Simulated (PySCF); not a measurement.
NICS in one family of compounds.

NICS = −σ at a ghost point: NICS(0) at the centroid of the ring atoms, NICS(1) 1 Å to either side along the normal of their mean plane, zz for the tensor component along that normal. Level: GIAO PBE0/pcSseg-1 (PySCF, non-relativistic, gas phase) on the GFN2-xTB geometries, one conformer each. Atom numbers follow the mapped SMILES.

Question: Order these rings by mean NICS(1)zz, lowest (most negative) first (ppm).
A. ring C4–P5–C6–O7–C8 in `[CH3:1][C:2](=[O:3])[c:4]1[p:5][cH:6][o:7][c:8]1[F:9]`
B. ring C1–C2–C3–C4–C10–C11 in `[cH:1]1[cH:2][cH:3][c:4](-[c:5]2[cH:6][o:7][cH:8][p:9]2)[cH:10][cH:11]1`
C. ring C4–C5–O6–C7–P8 in `[CH3:1][N:2]([CH3:3])[c:4]1[cH:5][o:6][cH:7][p:8]1`

Answer: B (-25.9), C (-24.0), A (-19.5).

```csv
SMILES,ring,NICS(0),NICS(1),NICS(1)zz,HOMA,rms pucker (Å),ring atoms with four or more neighbours
c1ccc(-c2cocp2)cc1,6-membered carbocycle; formal bonds all aromatic,-7.5,-10.4,-25.9,0.99,0.00,0
CN(C)c1cocp1,5-membered ring with O and P; formal bonds all aromatic,-11.8,-10.5,-24.0,0.45,0.00,0
CC(=O)c1pcoc1F,5-membered ring with O and P; formal bonds all aromatic,-10.9,-9.4,-19.5,0.44,0.00,0
```

NICS(0) gives another order. The isotropic NICS(1) gives another order. HOMA uses Krygowski's 1993 parameters. NICS(1) and NICS(1)zz are means over the two faces.

Timing: 3 timed runs behind this (PBE0/pcSseg-1 NMR shielding; inputs of 13 to 18 atoms) needed 66 s to 2.2 min of wall time each, on one thread (processor not recorded).
